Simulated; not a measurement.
Problem. Coulomb parameter of the 6d shell of the hassium ion Hs+ in the model configuration [Rn] 5f14 6d6 7s1, as a second difference U = [E(n + 0.25) + E(n - 0.25) - 2 E(n)] / (0.25)^2 with all orbitals relaxed. "Bare": the charge of the atom changes with n. "Screened": the 7s shell takes up the change at fixed total charge, which measures U(6d,6d) + U(7s,7s) - 2 U(6d,7s). All-electron calculation, scalar-relativistic Kohn-Sham, PBE, spin-unpolarised, spherical densities, finite nucleus; Fermi nuclear charge, rms radius 5.97 fm (estimated from 0.836 A^(1/3) + 0.57 fm). Program: a radial shooting solver on a logarithmic mesh with Libxc functionals. Estimate both.

Solution. U(bare) = 9.373 eV, U(screened by 7s) = 0.390 eV, against the Slater integral F0(6d,6d) = 12.365 eV with frozen orbitals.

Run times: 5 timed runs behind this needed 0.2 to 0.21 s of wall time each (median 0.21 s), on one thread (processor not recorded).
